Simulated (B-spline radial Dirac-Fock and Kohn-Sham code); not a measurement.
The M4-N67N67 Auger spectrum of Ra

System: atomic radium, configuration [Rn] 7s2.

Input of the calculation (task.json; shells as n, l, electrons):

```json
{"items": [{
  "Z": 88,
  "q": 0,
  "cfg": [[1, 0, 2], [2, 0, 2], [2, 1, 6], [3, 0, 2], [3, 1, 6], [3, 2, 10], [4, 0, 2], [4, 1, 6], [4, 2, 10], [4, 3, 14], [5, 0, 2], [5, 1, 6], [5, 2, 10], [6, 0, 2], [6, 1, 6], [7, 0, 2]],
  "A": 226,
  "rrms": 5.7211,
  "do": ["binding", "quiet", "double"]
}]}
```

Command: `python xray_run.py task.json out`

These are calculated numbers from a radial atomic solver; the model is Dirac-Fock energy differences between relaxed states, corrected for Breit and QED terms. The two-hole levels come from diagonalising the Coulomb interaction among the jj configurations; intensities are independent-particle Coulomb rates. Kinetic energies are from the vacuum level. Correlation energy is missing from these numbers.

| kinetic energy (eV) | J | leading jj holes (weight) | leading LS term (weight) | intensity (%) |
| --- | --- | --- | --- | --- |
| 2619.6 | 0 | N6N6 (0.89) | ¹S0 (0.75) | 0.8 |
| 2630.8 | 2 | N6N6 (0.88) | ¹D2 (0.49) | 4.1 |
| 2635.0 | 1 | N6N7 (1.00) | ³P1 (1.00) | 0.5 |
| 2635.6 | 4 | N6N6 (0.98) | ³H4 (0.63) | 20.5 |
| 2636.4 | 6 | N6N7 (0.96) | ¹I6 (0.97) | 50.8 |
| 2638.1 | 2 | N6N7 (0.80) | ³P2 (0.56) | 1.3 |
| 2638.5 | 0 | N7N7 (0.89) | ³P0 (0.75) | 0.0 |
| 2642.5 | 3 | N6N7 (1.00) | ³F3 (1.00) | 2.6 |
| 2642.9 | 4 | N6N7 (0.98) | ³F4 (0.35) | 7.4 |
| 2644.5 | 5 | N6N7 (1.00) | ³H5 (1.00) | 11.1 |
| 2645.9 | 2 | N7N7 (0.91) | ¹D2 (0.50) | 0.2 |
| 2650.5 | 4 | N7N7 (1.00) | ³F4 (0.60) | 0.2 |
| 2652.0 | 6 | N7N7 (0.96) | ³H6 (0.97) | 0.5 |

The strongest line, by its leading LS label ¹I6, lies at 2636.4 eV. The mean weight of the leading component is 0.94 in jj and 0.74 in LS coupling, so jj labels describe these levels better.
